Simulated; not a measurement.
Reaction (ligand exchange at the Se–Si bond): `CO[SiH](F)[Se]C` + PH₃ → `C[Se]P` + `CO[SiH2]F`

Isolated molecules relaxed with PBE0-D4/def2-TZVP; ΔE leaves out vibrations. CCSD(T)/CBS is the MP2 limit (def2-TZVPP, def2-QZVPP) plus CCSD(T) − MP2 in def2-TZVPP, frozen cores. This one scheme is used for every species. For Se outer-core shells are correlated without core-valence functions, which leaves a few kJ/mol of doubt a bond. Scalar relativity is left out up to krypton. Each species was taken in one conformer, which may not be the lowest.

```tsv
level	ΔE (kcal/mol)
MP2/def2-TZVPP	10.5
HF/def2-QZVPP	8.5
SCS-MP2/def2-QZVPP	9.5
CCSD/CBS(def2)	10.4
```

Question: What does CCSD(T)/CBS give? (An estimate is asked.)

Answer: the program gave: +10.5 kcal/mol. The listed levels differ from it by 0.0, -2.0, -1.0, -0.1 kcal/mol.

Largest T1 diagnostic among the species: 0.013.

The D4 term adds +1.4 kcal/mol with B3LYP and +0.8 kcal/mol with PBE0; it sums over pairs of atoms, weighted by their polarisabilities, and B3LYP, whose exchange is more repulsive, gets the larger term. In def2-TZVPP, CCSD(T) changes the Hartree–Fock value by +2.0 kcal/mol (the triples alone add +0.1 kcal/mol) and MP2 changes it by +1.8 kcal/mol.

B3LYP here is the variant with VWN-RPA as its local correlation; programs differ in this.

CCSD(T)/CBS has its own doubt, a few kJ/mol and more with outer-core shells, so smaller differences from it don't rank the levels.

Wall times of runs on species here (4 to 13 atoms): PBE0-D4/def2-TZVPP single point (4 runs), 0.65 to 3.8 s each on 2 threads, plus one NVIDIA H100 GPU for one of the runs; PBE0-D4/def2-TZVP vibrational analysis (3 runs), 8.5 s to 2.2 min each on 2 threads. They ran on AMD EPYC 7R13 or Arm Neoverse V1 (where recorded). Some hosts and some GPUs were shared, so the times are rough. The program was a development build.
